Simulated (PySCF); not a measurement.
W(H2S)(CO)5, C5H2O5SW (singlet state).
SMILES: `[O+]#[C-]->[W](<-[SH2])(<-[C-]#[O+])(<-[C-]#[O+])(<-[C-]#[O+])<-[C-]#[O+]`

The closed-shell ground state was solved at several levels (PySCF, density fitting, gas phase). Isolated species at its PBE0-D3(BJ)/def2-SVP geometry, gas phase. Atoms past krypton carry effective core potentials; spin–orbit coupling is left out.

```tsv
level	basis functions	total energy (Eh)	HOMO (eV)	LUMO (eV)	gap (eV)	dipole (D)
KT2/pcSseg-1 (def2-TZVP on W)	244	-1045.5943	-5.74	-2.94	2.80	4.76
PBE0/pcSseg-1 (def2-TZVP on W)	244	-1032.4549	-6.48	-2.13	4.35	4.89
```

(1) What might CAM-B3LYP/def2-SVPD (293 basis functions) give for the same quantities?

(2) Over all these levels, which gives the widest orbital gap and which the narrowest?

(3) How far do the dipole and the HOMO energy spread over the levels?

Answers

(1) Total energy -1032.4646 Eh, HOMO -7.54 eV, LUMO -1.25 eV, gap 6.29 eV, dipole 4.89 D.

(2) CAM-B3LYP/def2-SVPD (range-separated hybrid) has the widest, 6.29 eV, and KT2/pcSseg-1 (def2-TZVP on W) (GGA) the narrowest, 2.80 eV. Functional and basis both differ between the two, so the spread mixes both effects.

(3) The dipole runs from 4.76 to 4.89 D (mean 4.85 D) and the HOMO from -7.54 to -5.74 eV.

Wall-clock times with 14 atoms in the input: KT2/pcSseg-1 W:def2-TZVP NMR shielding, 2.8 min; PBE0/pcSseg-1 W:def2-TZVP NMR shielding, 3.1 min; TDDFT CAM-B3LYP/def2-SVPD, 21 min. They ran on one thread of AMD EPYC. Each time covers all that its run computed. The hosts were shared with other jobs.
